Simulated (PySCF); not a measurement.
Telling isomers of C$_{5}$H$_{6}$NOP apart by NMR

All values are calculated (PySCF 2.14): shielding tensors at PBE0/pcSseg-1 (GIAO), GFN2-xTB geometry. No solvent, fast rotation and ring inversion assumed for equivalent nuclei, non-relativistic, single conformer.

δ = σ(ref) − σ, references computed at the same level: $^{1}$H, $^{13}$C against TMS. Splittings of carbon signals by F and P are missing where no couplings were computed. Where no couplings were computed, multiplicities follow the n + 1 count of equivalent neighbours, and m marks all less simple cases (inequivalent or close neighbours, rings, F or P nearby). Shifts are as computed. Against solution values, carbons near 30 ppm lie about +3 ppm off and those near 130 ppm about +5 ppm. Of 1313 compounds with measured shifts, 239 miss one by over three times the rms of a fit or turn the order of signals round; such compounds aren't used in these exercises. OH and NH positions are gas-phase values without hydrogen bonding to other molecules.

(1) Tabulate the signals of `Cc1[nH]cpc1C=O`, `COc1cpccn1` and their relative energies.

(2) What is the quickest way to tell Cc1[nH]cpc1C=O from COc1cpccn1?

## Answers

(1) 
```tsv
SMILES	carbon types	δC	δH	E rel. (kcal/mol)
Cc1[nH]cpc1C=O	2×C 2×CH 1×CH3	192.2, 155.5, 148.8, 146.0, 19.9	10.39 (m, 1H), 8.60 (br s, 1H), 7.97 (m, 1H), 2.93 (s, 3H)	0.0
COc1cpccn1	1×C 3×CH 1×CH3	171.0, 157.6, 143.9, 143.5, 55.6	9.01 (m, 1H), 8.47 (m, 1H), 8.18 (m, 1H), 4.10 (s, 3H)	12.6
```

Energies are electronic energies at PBE0/pcSseg-1 on these geometries, without zero-point or thermal terms, each for the one conformer computed, which needn't be the lowest.

(2) Both give the same number of carbon signals, but DEPT or the intensities differ. The first has a methyl carbon on an aromatic ring (CH3) at 19.9 ppm, the second a methyl carbon bonded to O (CH3) at 55.6 ppm. Their most deshielded carbons lie at 192.2 and 171.0 ppm. In the proton spectra the most deshielded non-exchanging signals are 10.39 (m, 1H) and 9.01 (m, 1H).

Timing: of two timed runs behind this (PBE0/pcSseg-1 NMR shielding; inputs of 14 atoms), the shorter took 18 s of wall time and the longer 31 s, on one thread of Arm Neoverse V2 (where recorded). Some hosts were shared with other jobs.
